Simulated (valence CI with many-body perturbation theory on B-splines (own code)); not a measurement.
# Rf⁴¹⁺: calculated level list

Computed by configuration interaction combined with many-body perturbation theory (CI+MBPT): three valence electrons over a frozen Dirac-Fock core [Kr] 4d10 4f14, a basis of 9 s, 9 p, 8 d, 6 f, 3 g, 1 h functions for each j, with the one-electron correlation potential Σ1 (screened to all orders), the two-electron term Σ2, the three-electron term Σ3, Breit, model QED; selected single and double excitations, second order for the rest, scaled by the run's own slope (own B-spline code, finite nucleus).

The last digits are not significant, and no measured levels were compared; by estimate large intervals hold to a few tenths of a per cent, small ones and those within an open d or f shell to about a per cent. The list stops below the first excitations out of the core. The start configuration was taken from a lighter ion of the sequence.

Levels 1 to 7 of 7, with energies above the lowest level, (5s^2 5p1/2) J=1/2. "Leading %" is the weight of the configuration and term that name the level; weights of strongly mixed levels are sums over their largest components and can fall short, so below about 35 % the name and the second component can differ from the true leading terms, or belong to a minority configuration. In the jj column 3d3/2^4 stands for four electrons in 3d with j = 3/2. Lifetimes count E1, E2, E3, M1 and M2 decay at the calculated energies, and are blank where another channel may lead or the interval is too uncertain; long ones can be off by a factor of two.

```csv
No.,Configuration,Term,J,E (eV),Leading %,Lifetime,Second component,g,Leading jj
1,5s2.5p,2P°,1/2,0.00,100,,,0.660,5s^2 5p1/2 (100 %)
2,5s.5p2,4P,1/2,94.15,50,20.3 ps,31 % 5s.5p2 2S,2.086,5s 5p1/2^2 (100 %)
3,5s2.5p,2P°,3/2,165.18,100,14.7 ns,,1.330,5s^2 5p3/2 (100 %)
4,5s.5p2,4P,3/2,248.53,89,44.5 ps,9 % 5s.5p2 2D,1.635,5s 5p1/2 5p3/2 (100 %)
5,5s.5p2,2D,5/2,255.33,63,46.1 ps,37 % 5s.5p2 4P,1.342,5s 5p1/2 5p3/2 (99 %)
6,5s.5p2,2D,3/2,263.73,60,760 fs,36 % 5s.5p2 2P,1.015,5s 5p1/2 5p3/2 (98 %)
7,5s.5p2,2P,1/2,264.42,69,499 fs,31 % 5s.5p2 4P,1.286,5s 5p1/2 5p3/2 (99 %)
```

The ionisation energy to 5s2 1S_0 of the next ion comes out as 1709.9 eV. All 7 levels together are meant to be complete up to 302.83 eV.

Time and hardware: the run behind this took 75 s on one thread of Arm Neoverse V2. The host was shared with other jobs, which can slow a run.
